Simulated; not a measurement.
The numbers below are computed, except where a source is named.
Pa LXXII, configuration [Ar] 3d2. Level of theory: scalar-relativistic Kohn-Sham, LDA (Slater exchange, Perdew-Wang correlation), spin-polarised, spherical densities, point nucleus; open shells are filled with parallel spins first (spin-orbit coupling, left out, can overturn this in heavy ions) (a radial shooting solver on a logarithmic mesh with Libxc functionals).

Normalised radial functions P(r) = r R(r), r in bohr:

```
   r/bohr * 3d up (the largest magnitude, 2.9, reaches the edge; | marks zero)
 0.001983 *
 0.002501 *
 0.003154 *
 0.003977 *
 0.005056 *
 0.006377 *
 0.008042 |*
  0.01014 |*
  0.01279 | *
  0.01613 |  *
  0.02034 |    *
  0.02565 |       *
  0.03235 |            *
  0.04113 |                    *
  0.05186 |                             *
  0.06541 |                                        *
  0.08249 |                                                 *
    0.104 |                                                      *
   0.1312 |                                                   *
   0.1654 |                                         *
   0.2086 |                          *
   0.2631 |            *
   0.3345 |   *
   0.4218 |*
    0.532 *
   0.6709 *
   0.8461 *
```

3d up: eigenvalue -8590.1 eV, 0 radial nodes, <r> = 0.129 bohr, 90 % of the charge inside 0.197 bohr.

Time and hardware: the run behind this took 0.15 s of wall time on one thread (processor not recorded).
